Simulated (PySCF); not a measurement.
A species of formula C6H11FSSi has this rotational fingerprint, computed with PBE0/pcSseg-1 in PySCF (dipole) on a GFN2-xTB geometry, gas phase:

- Rotational constants: A = 1730, B = 1028, C = 767.9 MHz
- Dipole components: |μa| = 0.09 D, |μb| = 2.91 D, |μc| = 1.39 D
- Inertial defect: -125.70 u·Å²
- κ: -0.46

**Question.** Which structure is it? (One computed conformer of each.)
A. `[CH2:1]=[C:2]([CH3:3])/[CH:4]=[C:5](\[SiH2:6][F:7])[S:8][CH3:9]` with C1–C2–C4–C5 180°, C4–C5–Si6–F7 60°, C4–C5–S8–C9 -4°
B. `[CH3:1][CH2:2][S:3][SiH2:4][C:5]1=[CH:6][CH2:7][C@@H:8]1[F:9]` with C1–C2–S3–Si4 -75°, C2–S3–Si4–C5 -169°, S3–Si4–C5–C6 -9°
C. `[CH2:1]=[CH:2][C@@:3]([CH3:4])([SiH3:5])[C:6](=[S:7])[CH2:8][F:9]` with C1–C2–C3–C4 -2°, C2–C3–C6–S7 149°, C3–C6–C8–F9 -41°
D. `[CH3:1][S:2][C@@H:3]1[C@H:4]2[CH2:5][C@H:6]([CH2:7]2)[Si@@H:8]1[F:9]` with C1–S2–C3–C4 -74°
E. `[CH3:1][S:2]/[C:3](=[CH:4]/[CH:5]1[CH2:6][CH2:7]1)[SiH2:8][F:9]` with C1–S2–C3–C4 -4°, C3–C4–C5–C6 143°, S2–C3–Si8–F9 -126°

**Answer.** D. It is CS[C@@H]1[C@H]2C[C@H](C2)[Si@@H]1F, an asymmetric top, point group C1. The candidates at the same level (rigid rotor, commonest isotopes):

```tsv
SMILES	A (MHz)	B (MHz)	C (MHz)	μa (D)	μb (D)	μc (D)	Δ (u·Å²)	point group	rotor
CCS[SiH2]C1=CC[C@@H]1F	2954	503.9	450.8	0.58	0.44	1.08	-52.99	C1	near-prolate asymmetric top
C=C[C@@](C)([SiH3])C(=S)CF	1235	986.1	864.7	1.58	0.17	0.40	-337.15	C1	asymmetric top
CS/C(=C/C1CC1)[SiH2]F	1188	866.4	545.7	0.57	2.43	0.75	-82.56	C1	asymmetric top
C=C(C)/C=C(\[SiH2]F)SC	1202	944.4	558.8	0.66	2.08	0.78	-51.16	C1	asymmetric top
CS[C@@H]1[C@H]2C[C@H](C2)[Si@@H]1F	1730	1028	767.9	0.09	2.91	1.39	-125.70	C1	asymmetric top
```

`CCS[SiH2]C1=CC[C@@H]1F` has A 71 % too high; `C=C(C)/C=C(\[SiH2]F)SC` has A 31 % too low; `CS/C(=C/C1CC1)[SiH2]F` has A 31 % too low; `C=C[C@@](C)([SiH3])C(=S)CF` has A 29 % too low. No structure here is proved a minimum.

Run times: 5 timed runs behind this (PBE0/pcSseg-1 NMR shielding; inputs of 20 atoms) needed 45 to 99 s of wall time each (median 89 s), on one thread of various Arm Neoverse and Intel Xeon processors. The hosts were shared, so the times are rough.
